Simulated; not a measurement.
Results of a calculation; reference values are marked as such.
The berkelium ion Bk+, configuration [Rn] 5f9 6d1 (not the ground configuration).

Level of theory: scalar-relativistic Kohn-Sham, BLYP, spin-polarised, spherical densities, point nucleus; open shells are filled with parallel spins first (spin-orbit coupling, left out, can overturn this in heavy ions) (a radial shooting solver on a logarithmic mesh with Libxc functionals).

Energy parts (eV):
total: -872903.06
kinetic: 1054448.13
electron-nucleus: -2234933.79
Hartree: 321775.06
exchange-correlation: -14192.46

Orbitals (lengths in bohr, moments of r in powers of bohr; r(90%) holds 90 % of the orbital's charge):
1s up: occ. 1; eigenvalue (eV) -132387.9; <1/r> 136.2; r(90%) 0.0234
1s down: occ. 1; eigenvalue (eV) -132387.9; <1/r> 136.2; r(90%) 0.0234
2s up: occ. 1; eigenvalue (eV) -25270.70; <1/r> 32.08; r(90%) 0.0826
2s down: occ. 1; eigenvalue (eV) -25270.67; <1/r> 32.08; r(90%) 0.0826
2p up: occ. 3; eigenvalue (eV) -20546.44; <1/r> 25.86; r(90%) 0.0819
2p down: occ. 3; eigenvalue (eV) -20546.41; <1/r> 25.86; r(90%) 0.0819
3s up: occ. 1; eigenvalue (eV) -6490.574; <1/r> 11.75; r(90%) 0.200
3s down: occ. 1; eigenvalue (eV) -6489.979; <1/r> 11.75; r(90%) 0.200
3p up: occ. 3; eigenvalue (eV) -5196.977; <1/r> 10.02; r(90%) 0.212
3p down: occ. 3; eigenvalue (eV) -5196.347; <1/r> 10.02; r(90%) 0.212
3d up: occ. 5; eigenvalue (eV) -4173.258; <1/r> 9.236; r(90%) 0.200
3d down: occ. 5; eigenvalue (eV) -4172.758; <1/r> 9.237; r(90%) 0.200
4s up: occ. 1; eigenvalue (eV) -1707.132; <1/r> 5.142; r(90%) 0.419
4s down: occ. 1; eigenvalue (eV) -1706.739; <1/r> 5.141; r(90%) 0.419
4p up: occ. 3; eigenvalue (eV) -1285.992; <1/r> 4.448; r(90%) 0.460
4p down: occ. 3; eigenvalue (eV) -1285.666; <1/r> 4.447; r(90%) 0.460
4d up: occ. 5; eigenvalue (eV) -896.5379; <1/r> 4.015; r(90%) 0.487
4d down: occ. 5; eigenvalue (eV) -896.1742; <1/r> 4.015; r(90%) 0.487
4f up: occ. 7; eigenvalue (eV) -495.2698; <1/r> 3.677; r(90%) 0.495
4f down: occ. 7; eigenvalue (eV) -494.6935; <1/r> 3.677; r(90%) 0.495
5s up: occ. 1; eigenvalue (eV) -391.7211; <1/r> 2.357; r(90%) 0.847
5s down: occ. 1; eigenvalue (eV) -389.8535; <1/r> 2.363; r(90%) 0.845
5p up: occ. 3; eigenvalue (eV) -258.5011; <1/r> 2.012; r(90%) 0.966
5p down: occ. 3; eigenvalue (eV) -256.0982; <1/r> 2.017; r(90%) 0.964
5d up: occ. 5; eigenvalue (eV) -127.7106; <1/r> 1.683; r(90%) 1.15
5d down: occ. 5; eigenvalue (eV) -124.8820; <1/r> 1.688; r(90%) 1.15
5f up: occ. 7; eigenvalue (eV) -9.9454; <1/r> 1.100; r(90%) 2.01
5f down: occ. 2; eigenvalue (eV) -7.2042; <1/r> 1.077; r(90%) 2.13
6s up: occ. 1; eigenvalue (eV) -60.8155; <1/r> 1.000; r(90%) 1.89
6s down: occ. 1; eigenvalue (eV) -58.1660; <1/r> 0.9929; r(90%) 1.90
6p up: occ. 3; eigenvalue (eV) -29.8966; <1/r> 0.7690; r(90%) 2.45
6p down: occ. 3; eigenvalue (eV) -27.8557; <1/r> 0.7573; r(90%) 2.49
6d up: occ. 1; eigenvalue (eV) -6.2707; <1/r> 0.4156; r(90%) 4.88
6d down: occ. 0; eigenvalue (eV) -5.3933; <1/r> 0.3870; r(90%) 5.30

The highest occupied level is 6d up at -6.271 eV. Summed over all electrons, <r^2> = 67.59 bohr^2, which gives a Langevin (diamagnetic) susceptibility term of -53.5 x 10^-6 cm^3/mol. Spin moment in Bohr magnetons: 6. The density falls to 0.001 e/bohr^3 at r = 4.20 bohr.

Time and hardware: the calculation behind this took 0.36 s of wall time on one thread (processor not recorded).
